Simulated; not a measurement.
`[OH][GeH2][SiH2][SiH3]` + `[OH][SnH3]` → `[SiH3][O][SnH3]` + `[OH][GeH2][SiH3]` at 400 K and 1 bar (cleavage of the Si–Si bond).

Gas-phase electronic energies from the program, PBE0-D4/def2-TZVP geometries. CCSD(T)/CBS adds triple-zeta CCSD(T) − MP2 to the extrapolated MP2 energy (def2 sets, frozen cores). Elements past krypton have def2 core potentials. For Ge, Sn outer-core shells are correlated without core-valence functions, which leaves a few kJ/mol of doubt a bond. Scalar relativity is left out up to krypton. One conformer a species, not always the lowest.

```tsv
species	CCSD(T)/CBS energy (Eh)	H − E (kJ/mol)	S (J/(mol·K))
`[OH][GeH2][SiH2][SiH3]`	-2734.26561	228.9	445.6
`[OH][SnH3]`	-291.59405	108.6	309.2
`[SiH3][O][SnH3]`	-581.91447	160.4	398.3
`[OH][GeH2][SiH3]`	-2443.98216	172.6	368.1
```

H − E and S are ideal-gas, rigid-rotor, harmonic terms from PBE0-D4/def2-TZVP, for one conformer and one mirror image of each species. 1 Eh = 2625.50 kJ/mol, R = 8.31446 J/(mol·K).

By hand: ΔE, ΔH, ΔS and ΔG.

ΔE = (-581.91447) + (-2443.98216) − (-2734.26561) − (-291.59405) = -0.03697 Eh = -97.1 kJ/mol. Δ(H − E) = 160.4 + 172.6 − 228.9 − 108.6 = -4.5, so ΔH = -101.6 kJ/mol. ΔS = 398.3 + 368.1 − 445.6 − 309.2 = 11.6 J/(mol·K). ΔG = -101.6 − 400 × (11.6)/1000 = -106.2 kJ/mol.

By hand: the equilibrium constant, and the temperature at which ΔG would vanish if ΔH and ΔS stayed fixed.

log₁₀ K = −ΔG/(RT ln 10) = 13.9. ΔH and −TΔS have one sign here, so there is no such temperature.

The number of gas molecules stays the same, so ΔS is small and ΔH decides. A doubt of 5 kJ/mol in ΔE shifts log₁₀ K by 0.7 here. Other conformers and mirror images would add mixing entropy, several J/(mol·K) or more a flexible species. Modes under 60 cm⁻¹, often nearly free rotors, make the harmonic entropy too high. These are equilibria of isolated gas molecules and say nothing of rates. Largest T1 diagnostic: 0.014 (customary marks: 0.02 for closed shells, 0.045 for open ones).

ΔS is within the doubt of such terms, so its sign, and with it that verdict, could turn.

Wall-clock times of runs on species here (6 to 12 atoms): PBE0-D4/def2-TZVP relaxation (4 runs), 5.5 to 57 s each; PBE0-D4/def2-TZVP vibrational analysis (4 runs), 21 s to 3.4 min each. They ran on 2 to 4 threads of Arm Neoverse V1 or Intel Xeon Platinum 8259CL (where recorded). Some hosts were shared, and the program was a development build.
